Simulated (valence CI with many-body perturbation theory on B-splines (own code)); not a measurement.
**Mc³²⁺: electric-dipole lines**

Method: relativistic CI+MBPT: five valence electrons over a frozen Dirac-Fock core [Xe] 4f14 5d10, a basis of 7 s, 7 p, 7 d, 7 f, 4 g, 2 h functions for each j, with the one-electron correlation potential Σ1, the two-electron term Σ2, the three-electron term Σ3, Breit, model QED; selected CI, second order for the rest, scaled by the run's own slope (own B-spline code, finite nucleus).

The last digits are not significant, and no measured levels were compared; by estimate large intervals hold to a few tenths of a per cent, small ones and those within an open d or f shell to about a per cent. Among the levels kept, up to 990 cm⁻¹ of a level comes from second order outside the variational space, and about a tenth of that is noise between levels of different J, which matters for small intervals. The start configuration was taken from a lighter ion of the sequence.

Lines 51 to 100 of 524 in falling wavelength, among levels below 293580 cm⁻¹, chosen from the strongest by gf and those to the six lowest levels. Wavelengths and rates use the calculated energies. Electric multipoles are in the length gauge, E1 and E2 with the static RPA response of the core. Weak lines are less certain than strong ones. Lines between different terms over intervals too small for the method are left out, as are lines whose strength nearly cancels. Where a level lies close to another of its J and parity, the split of strength between their lines is uncertain. The highest levels of a list are the least certain.

Levels are named by their leading jj configuration (3d3/2^4 stands for four electrons in 3d with j = 3/2), which in mixed levels can hold well under half, so a name can repeat and another be missing. Letters in brackets count levels of one name in rising energy.

```tsv
λ vac (Å)	Upper	Lower	A (s⁻¹)	S (a.u.)
1777	(5f5/2^2 5f7/2^2 6s) J=15/2 [d]	(5f5/2^3 5f7/2^2) J=13/2 [e]	7.57e+03	3.35e-04
1776	(5f5/2^2 5f7/2^2 6s) J=13/2 [e]	(5f5/2^2 5f7/2^3) J=11/2 [a]	2.22e+03	8.57e-05
1774	(5f5/2^2 5f7/2^2 6s) J=11/2 [a]	(5f5/2^3 5f7/2^2) J=13/2 [b]	3.99e+03	1.32e-04
1768	(5f5/2^2 5f7/2^3) J=9/2 [e]	(5f5/2^3 5f7/2 6s) J=9/2 [e]	3.30e+03	9.01e-05
1764	(5f5/2^2 5f7/2^2 6s) J=9/2 [g]	(5f5/2^3 5f7/2^2) J=9/2 [g]	5.32e+03	1.44e-04
1763	(5f5/2^3 5f7/2 6s) J=5/2 [b]	(5f5/2^4 5f7/2) J=5/2 [b]	2.56e+04	4.16e-04
1713	(5f5/2^3 5f7/2 6s) J=11/2 [e]	(5f5/2^3 5f7/2^2) J=11/2 [b]	2.80e+03	8.33e-05
1658	(5f5/2^2 5f7/2^2 6s) J=3/2 [c]	(5f5/2^3 5f7/2^2) J=3/2 [d]	1.15e+04	1.04e-04
1658	(5f5/2^2 5f7/2^2 6s) J=13/2 [b]	(5f5/2^3 5f7/2^2) J=15/2 [c]	2.58e+03	8.11e-05
1636	(5f5/2^2 5f7/2^2 6s) J=11/2 [c]	(5f5/2^3 5f7/2^2) J=13/2 [d]	7.89e+03	2.05e-04
1632	(5f5/2^2 5f7/2^3) J=17/2 [a]	(5f5/2^3 5f7/2 6s) J=15/2 [b]	2.52e+03	9.75e-05
1630	(5f5/2^3 5f7/2 6s) J=9/2 [f]	(5f5/2^3 5f7/2^2) J=11/2 [c]	5.44e+03	1.16e-04
1611	(5f5/2^2 5f7/2^3) J=9/2 [d]	(5f5/2^3 5f7/2 6s) J=7/2 [d]	4.25e+03	8.77e-05
1609	(5f5/2^3 5f7/2 6s) J=5/2 [d]	(5f5/2^4 5f7/2) J=3/2 [b]	1.38e+04	1.70e-04
1589	(5f5/2^2 5f7/2^2 6s) J=13/2 [c]	(5f5/2^3 5f7/2^2) J=13/2 [d]	3.25e+03	9.02e-05
1549	(5f5/2^2 5f7/2^2 6s) J=5/2 [b]	(5f5/2^3 5f7/2^2) J=5/2 [d]	3.21e+04	3.53e-04
1545	(5f5/2^2 5f7/2 6s^2) J=5/2	(5f5/2^3 5f7/2 6s) J=5/2 [e]	1.27e+04	1.38e-04
1538	(5f5/2^2 5f7/2^2 6s) J=5/2 [c]	(5f5/2^3 5f7/2^2) J=7/2 [d]	7.58e+03	8.17e-05
1536	(5f5/2^3 5f7/2^2) J=5/2 [g]	(5f5/2^3 5f7/2 6s) J=3/2 [b]	8.29e+03	8.89e-05
1535	(5f5/2^2 5f7/2^2 6s) J=7/2 [a]	(5f5/2^3 5f7/2^2) J=9/2 [d]	8.12e+03	1.16e-04
1527	(5f5/2^2 5f7/2^2 6s) J=7/2 [f]	(5f5/2^3 5f7/2^2) J=9/2 [f]	4.71e+03	6.61e-05
1520	(5f5/2^3 5f7/2 6s) J=7/2 [d]	(5f5/2^3 5f7/2^2) J=9/2 [a]	4.68e+03	6.48e-05
1520	(5f5/2^2 5f7/2^2 6s) J=13/2 [c]	(5f5/2^3 5f7/2^2) J=11/2 [e]	4.92e+03	1.19e-04
1506	(5f5/2^2 5f7/2^2 6s) J=7/2 [c]	(5f5/2^3 5f7/2^2) J=7/2 [e]	1.55e+04	2.09e-04
1503	(5f5/2^3 5f7/2 6s) J=3/2 [c]	(5f5/2^4 5f7/2) J=3/2 [b]	1.73e+04	1.16e-04
1493	(5f5/2^2 5f7/2^2 6s) J=11/2 [f]	(5f5/2^3 5f7/2^2) J=13/2 [e]	5.55e+03	1.09e-04
1485	(5f5/2^2 5f7/2 6s^2) J=5/2	(5f5/2^3 5f7/2 6s) J=7/2 [e]	8.60e+03	8.34e-05
1480	(5f5/2^2 5f7/2^2 6s) J=13/2 [f]	(5f5/2^3 5f7/2^2) J=13/2 [e]	6.75e+03	1.51e-04
1479	(5f5/2^2 5f7/2^2 6s) J=1/2 [b]	(5f5/2^3 5f7/2^2) J=3/2 [d]	3.10e+04	9.90e-05
1474	(5f5/2^2 5f7/2^2 6s) J=11/2 [g]	(5f5/2^2 5f7/2^3) J=11/2 [a]	3.55e+03	6.73e-05
1462	(5f5/2^2 5f7/2^2 6s) J=11/2 [b]	(5f5/2^3 5f7/2^2) J=11/2 [c]	1.54e+04	2.86e-04
1458	(5f5/2^3 5f7/2 6s) J=11/2 [c]	(5f5/2^4 5f7/2) J=11/2 [b]	3.36e+04	6.16e-04
1432	(5f5/2^3 5f7/2 6s) J=9/2 [f]	(5f5/2^3 5f7/2^2) J=9/2 [c]	5.02e+03	7.27e-05
1431	(5f5/2^2 5f7/2^2 6s) J=17/2 [a]	(5f5/2^3 5f7/2^2) J=15/2 [b]	3.09e+03	8.05e-05
1429	(5f5/2^3 5f7/2 6s) J=7/2 [a]	(5f5/2^4 5f7/2) J=9/2 [a]	1.19e+04	1.37e-04
1425	(5f5/2^3 5f7/2 6s) J=7/2 [f]	(5f5/2^3 5f7/2^2) J=7/2 [b]	5.29e+03	6.05e-05
1415	(5f5/2^2 5f7/2^2 6s) J=9/2 [b]	(5f5/2^3 5f7/2^2) J=11/2 [c]	1.20e+04	1.68e-04
1409	(5f5/2^2 5f7/2^3) J=7/2 [b]	(5f5/2^3 5f7/2 6s) J=5/2 [d]	7.86e+03	8.68e-05
1406	(5f5/2^3 5f7/2 6s) J=7/2 [b]	(5f5/2^4 5f7/2) J=7/2 [b]	8.76e+03	9.61e-05
1405	(5f5/2^3 5f7/2 6s) J=5/2 [d]	(5f5/2^4 5f7/2) J=5/2 [b]	1.10e+04	9.07e-05
1403	(5f5/2^3 5f7/2^2) J=9/2 [a]	(5f5/2^4 6s) J=7/2	6.42e+02	8.75e-06
1400	(5f5/2^3 5f7/2 6s) J=13/2 [a]	(5f5/2^4 5f7/2) J=11/2 [a]	6.97e+03	1.32e-04
1387	(5f5/2^2 5f7/2^2 6s) J=13/2 [d]	(5f5/2^3 5f7/2^2) J=13/2 [d]	1.93e+04	3.56e-04
1386	(5f5/2^2 5f7/2^2 6s) J=17/2 [b]	(5f5/2^3 5f7/2^2) J=15/2 [c]	8.77e+03	2.07e-04
1384	(5f5/2^2 5f7/2^3) J=11/2 [e]	(5f5/2^3 5f7/2 6s) J=11/2 [c]	5.10e+03	8.01e-05
1379	(5f5/2^2 5f7/2^2 6s) J=15/2 [d]	(5f5/2^3 5f7/2^2) J=13/2 [d]	1.08e+04	2.24e-04
1367	(5f5/2^2 5f7/2^2 6s) J=13/2 [b]	(5f5/2^3 5f7/2^2) J=13/2 [b]	3.71e+03	6.55e-05
1362	(5f5/2^3 5f7/2 6s) J=9/2 [c]	(5f5/2^4 5f7/2) J=11/2 [b]	5.72e+04	7.13e-04
1356	(5f5/2^4 6s) J=7/2	(5f5/2^5) J=5/2	1.71e+03	1.68e-05
1347	(5f5/2^3 5f7/2 6s) J=15/2 [a]	(5f5/2^4 5f7/2) J=13/2	4.24e+03	8.18e-05
```

Run time: the calculation behind this needed 21 min on one thread of Intel Xeon at 2.3 GHz. The host was shared with other jobs.
